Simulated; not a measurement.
Born–Oppenheimer molecular dynamics of Ge$_{2}$H$_{6}$ (8 atoms, charge 0, multiplicity 1). It starts from a relaxed structure.

Theory: RKS PBE0-D4/def2-mTZVP.

```
ensemble                      : NVE (velocity Verlet)
time step                     : 0.25 fs
steps asked                   : 150
starting velocities drawn for : 3000 K
seed                          : 52154
```

Frames 0.25 fs apart, positions in Å, forces in eV/Å.

Velocities at 5 fs (Å/ps):

```
Ge -0.03 -0.99 -1.55
H 4.73 -49.27 -9.98
H -14.89 -45.65 -1.22
H -51.47 -30.68 6.52
Ge 0.85 4.11 1.75
H -7.28 -62.43 -63.17
H 0.55 -32.54 0.49
H 9.47 -4.15 53.63
```

```xyz
8
Properties=species:S:1:pos:R:3:forces:R:3 time_fs=5 energy_less_start_eV=1.168 T=1496
Ge 0.004 0.007 -0.004 1.03 -1.36 0.42
H 0.113 -0.292 1.532 -0.01 0.52 -0.42
H 1.531 -0.215 -0.610 -1.60 0.76 0.39
H -1.032 1.061 -0.390 0.52 0.58 0.01
Ge -1.132 -1.944 -0.795 -0.75 -3.83 -0.22
H -2.022 -3.128 0.070 0.82 1.79 -0.27
H -2.236 -1.762 -1.948 1.00 0.08 0.35
H 0.026 -3.143 -1.107 -1.00 1.46 -0.24
8
Properties=species:S:1:pos:R:3:forces:R:3 time_fs=5.25 energy_less_start_eV=1.221 T=1426
Ge 0.004 0.007 -0.004 0.96 -1.36 0.43
H 0.115 -0.304 1.529 -0.02 0.54 -0.42
H 1.527 -0.226 -0.610 -1.58 0.79 0.37
H -1.044 1.054 -0.389 0.57 0.56 0.02
Ge -1.131 -1.943 -0.794 -0.76 -3.92 -0.22
H -2.023 -3.143 0.054 0.81 1.82 -0.23
H -2.236 -1.770 -1.948 1.00 0.10 0.32
H 0.028 -3.143 -1.094 -0.99 1.46 -0.28
8
Properties=species:S:1:pos:R:3:forces:R:3 time_fs=5.5 energy_less_start_eV=1.270 T=1363
Ge 0.004 0.007 -0.004 0.88 -1.36 0.45
H 0.116 -0.316 1.526 -0.02 0.56 -0.41
H 1.522 -0.237 -0.610 -1.54 0.82 0.35
H -1.057 1.046 -0.387 0.62 0.54 0.04
Ge -1.131 -1.942 -0.794 -0.78 -3.99 -0.22
H -2.024 -3.157 0.038 0.81 1.85 -0.19
H -2.235 -1.778 -1.948 1.00 0.12 0.29
H 0.030 -3.143 -1.080 -0.97 1.46 -0.31
8
Properties=species:S:1:pos:R:3:forces:R:3 time_fs=5.75 energy_less_start_eV=1.315 T=1306
Ge 0.004 0.007 -0.005 0.79 -1.35 0.46
H 0.117 -0.328 1.523 -0.02 0.58 -0.40
H 1.516 -0.247 -0.610 -1.50 0.84 0.33
H -1.069 1.040 -0.385 0.68 0.52 0.05
Ge -1.131 -1.941 -0.793 -0.79 -4.05 -0.22
H -2.025 -3.170 0.022 0.80 1.88 -0.14
H -2.233 -1.786 -1.947 0.99 0.14 0.26
H 0.031 -3.142 -1.067 -0.94 1.45 -0.34
8
Properties=species:S:1:pos:R:3:forces:R:3 time_fs=6 energy_less_start_eV=1.354 T=1255
Ge 0.004 0.006 -0.005 0.68 -1.34 0.48
H 0.118 -0.339 1.520 -0.02 0.59 -0.38
H 1.509 -0.257 -0.610 -1.45 0.86 0.30
H -1.080 1.033 -0.384 0.73 0.50 0.07
Ge -1.131 -1.940 -0.793 -0.79 -4.10 -0.21
H -2.025 -3.182 0.006 0.78 1.90 -0.09
H -2.231 -1.794 -1.946 0.98 0.16 0.22
H 0.031 -3.140 -1.055 -0.91 1.44 -0.38
8
Properties=species:S:1:pos:R:3:forces:R:3 time_fs=6.25 energy_less_start_eV=1.389 T=1210
Ge 0.004 0.006 -0.005 0.57 -1.33 0.49
H 0.119 -0.349 1.516 -0.03 0.61 -0.36
H 1.501 -0.266 -0.609 -1.39 0.88 0.26
H -1.091 1.027 -0.382 0.78 0.47 0.08
Ge -1.131 -1.940 -0.792 -0.80 -4.14 -0.20
H -2.025 -3.192 -0.011 0.76 1.91 -0.04
H -2.228 -1.802 -1.945 0.97 0.19 0.18
H 0.031 -3.137 -1.042 -0.88 1.42 -0.41
8
Properties=species:S:1:pos:R:3:forces:R:3 time_fs=6.5 energy_less_start_eV=1.419 T=1171
Ge 0.004 0.006 -0.006 0.45 -1.31 0.51
H 0.120 -0.360 1.512 -0.03 0.62 -0.34
H 1.492 -0.275 -0.608 -1.31 0.89 0.23
H -1.102 1.021 -0.380 0.84 0.45 0.10
Ge -1.130 -1.939 -0.792 -0.80 -4.17 -0.19
H -2.024 -3.202 -0.027 0.74 1.92 0.01
H -2.225 -1.809 -1.944 0.95 0.21 0.14
H 0.030 -3.133 -1.030 -0.84 1.39 -0.45
8
Properties=species:S:1:pos:R:3:forces:R:3 time_fs=6.75 energy_less_start_eV=1.446 T=1137
Ge 0.004 0.005 -0.006 0.32 -1.29 0.53
H 0.121 -0.370 1.508 -0.03 0.63 -0.31
H 1.483 -0.283 -0.607 -1.23 0.90 0.19
H -1.112 1.015 -0.378 0.89 0.44 0.11
Ge -1.130 -1.938 -0.792 -0.80 -4.19 -0.18
H -2.023 -3.210 -0.043 0.72 1.92 0.07
H -2.221 -1.817 -1.943 0.92 0.23 0.09
H 0.029 -3.129 -1.018 -0.79 1.36 -0.48
8
Properties=species:S:1:pos:R:3:forces:R:3 time_fs=7 energy_less_start_eV=1.469 T=1107
Ge 0.004 0.005 -0.007 0.19 -1.27 0.55
H 0.122 -0.380 1.504 -0.03 0.64 -0.29
H 1.472 -0.290 -0.606 -1.13 0.91 0.14
H -1.122 1.010 -0.376 0.93 0.42 0.12
Ge -1.130 -1.937 -0.791 -0.80 -4.20 -0.16
H -2.021 -3.217 -0.059 0.69 1.92 0.12
H -2.216 -1.824 -1.942 0.90 0.25 0.03
H 0.027 -3.123 -1.006 -0.74 1.32 -0.51
8
Properties=species:S:1:pos:R:3:forces:R:3 time_fs=7.25 energy_less_start_eV=1.488 T=1082
Ge 0.004 0.005 -0.007 0.04 -1.24 0.57
H 0.123 -0.389 1.500 -0.03 0.65 -0.25
H 1.462 -0.297 -0.605 -1.03 0.91 0.09
H -1.131 1.005 -0.374 0.98 0.40 0.13
Ge -1.130 -1.936 -0.791 -0.80 -4.19 -0.15
H -2.019 -3.223 -0.076 0.66 1.91 0.18
H -2.211 -1.832 -1.941 0.87 0.27 -0.02
H 0.025 -3.117 -0.995 -0.68 1.28 -0.55
8
Properties=species:S:1:pos:R:3:forces:R:3 time_fs=7.5 energy_less_start_eV=1.506 T=1060
Ge 0.005 0.004 -0.007 -0.12 -1.21 0.59
H 0.124 -0.398 1.495 -0.03 0.66 -0.22
H 1.450 -0.304 -0.604 -0.91 0.91 0.03
H -1.140 1.000 -0.372 1.02 0.39 0.14
Ge -1.130 -1.936 -0.790 -0.80 -4.17 -0.12
H -2.016 -3.228 -0.092 0.63 1.90 0.24
H -2.206 -1.839 -1.940 0.83 0.29 -0.09
H 0.022 -3.110 -0.983 -0.62 1.22 -0.58
8
Properties=species:S:1:pos:R:3:forces:R:3 time_fs=7.75 energy_less_start_eV=1.521 T=1040
Ge 0.005 0.004 -0.008 -0.28 -1.17 0.62
H 0.126 -0.406 1.491 -0.04 0.66 -0.18
H 1.438 -0.310 -0.603 -0.78 0.91 -0.03
H -1.147 0.995 -0.370 1.06 0.37 0.15
Ge -1.130 -1.935 -0.790 -0.80 -4.13 -0.10
H -2.014 -3.232 -0.108 0.59 1.88 0.31
H -2.200 -1.846 -1.939 0.79 0.32 -0.15
H 0.019 -3.103 -0.973 -0.55 1.17 -0.61
```

Of the whole run (38 fs, mean temperature of the second half 1535 K): The conserved energy stayed within 0.14 meV per atom of its start (net change 0.11 meV per atom), so the integration is sound. A run of 0.037 ps of so small a system gives no equilibrium averages.

Run time: 10 min on 1 thread of Arm Neoverse V1 (shared host), peak memory 0.19 GiB.
